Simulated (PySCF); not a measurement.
Al2(mu-OH)2(Me)4 (C₄H₁₄Al₂O₂), SMILES [CH3][Al]([CH3])[OH].[CH3][Al]([CH3])[OH] (of the two monomers; the molecule is their bridged dimer), neutral, multiplicity 1.

Coordinates come from a PBE0-D3(BJ)/def2-SVP optimisation. The isomer is the one that the SMILES or the coordinates give; other isomers of the formula were not compared. The values are those of a single conformer.

Computed with HF/def2-SVP (PySCF).

Symmetry labels are those of the subgroup C2h that the program uses (full group C2h).

Computed valence orbital energies around the gap with their symmetry:
```json
[
 {"orbital": "HOMO−7", "symmetry": "Au", "energy (eV)": "-14.07"},
 {"orbital": "HOMO−6", "symmetry": "Bg", "energy (eV)": "-14.03"},
 {"orbital": "HOMO−5", "symmetry": "Ag", "energy (eV)": "-13.99"},
 {"orbital": "HOMO−4", "symmetry": "Bu", "energy (eV)": "-13.97"},
 {"orbital": "HOMO−3", "symmetry": "Ag", "energy (eV)": "-12.50"},
 {"orbital": "HOMO−2", "symmetry": "Au", "energy (eV)": "-11.81"},
 {"orbital": "HOMO−1", "symmetry": "Bg", "energy (eV)": "-10.57"},
 {"orbital": "HOMO", "symmetry": "Bu", "energy (eV)": "-10.33"},
 {"orbital": "LUMO", "symmetry": "Ag", "energy (eV)": "3.38"},
 {"orbital": "LUMO+1", "symmetry": "Bu", "energy (eV)": "3.90"},
 {"orbital": "LUMO+2", "symmetry": "Au", "energy (eV)": "4.30"},
 {"orbital": "LUMO+3", "symmetry": "Bu", "energy (eV)": "5.13"}
]
```
